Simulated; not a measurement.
An input meant for Ru(C5H4Me)(CO)2(SCN) (C₉H₇NO₂RuS) (charge 0, singlet; scaled by 1.05).

```yaml
crystal:
  periodic: [true, true, true]
  atoms:
    - {symbol: Ru, position_ang: [0.519464, 0.633308, -0.794292]}
    - {symbol: C, position_ang: [-0.768244, -0.258072, 1.096124]}
    - {symbol: C, position_ang: [-1.939478, -1.293232, 1.045857]}
    - {symbol: C, position_ang: [0.694598, -0.583616, 1.240627]}
    - {symbol: C, position_ang: [1.461155, 0.715625, 1.332121]}
    - {symbol: C, position_ang: [0.478806, 1.839640, 1.199375]}
    - {symbol: C, position_ang: [-0.898775, 1.235607, 1.039436]}
    - {symbol: H, position_ang: [-2.804874, -0.918246, 0.381633]}
    - {symbol: H, position_ang: [-2.348646, -1.449673, 2.118203]}
    - {symbol: H, position_ang: [-1.578865, -2.314106, 0.647220]}
    - {symbol: H, position_ang: [1.131972, -1.640490, 1.302919]}
    - {symbol: H, position_ang: [2.590415, 0.823139, 1.488236]}
    - {symbol: H, position_ang: [0.725420, 2.956995, 1.240666]}
    - {symbol: H, position_ang: [-1.881946, 1.813204, 0.936076]}
    - {symbol: C, position_ang: [2.151231, 0.093846, -1.724701]}
    - {symbol: O, position_ang: [3.183770, -0.238680, -2.258072]}
    - {symbol: C, position_ang: [0.287890, 2.167802, -1.986974]}
    - {symbol: O, position_ang: [0.147877, 3.155104, -2.673509]}
    - {symbol: S, position_ang: [-0.853915, -0.814960, -2.372311]}
    - {symbol: C, position_ang: [-0.318234, -2.403098, -1.828603]}
    - {symbol: N, position_ang: [0.020380, -3.520116, -1.430031]}
basis:
  gaussian: {orbitals: def2-TZVP}
hamiltonian: {xc: {name: PBEsol}}
scf: {omitted_lower_state_checks: [starts]}
```

```sh
$ dft run in.yaml --threads 4 --pin off --events-out ev --progress --plain --max-ram 6963MiB
```

Output, abridged:

```
Error: YAML parse error: error: line 2 column 3: crystal: missing field `lattice` (a structure is typed as `lattice` and `atoms`, a molecule's as `atoms` in Å alone, or read from a run's directory, `checkpoint`)
 --> <input>:2:3
1 | crystal:
2 |   periodic: [true, true, true]
3 |   atoms:
4 |     - {symbol: Ru, position_ang: [0.519464, 0.633308, -0.794292]}
```

Question: Something in this input is off. What?

Answer: The species is marked periodic without a cell. The input was rejected before any iteration.

Cost: the calculation behind this (21 atoms in its input) lasted 0.05 s of wall time on 4 threads of Arm Neoverse V1. The host was shared, so the time is rough. The program was a development build.
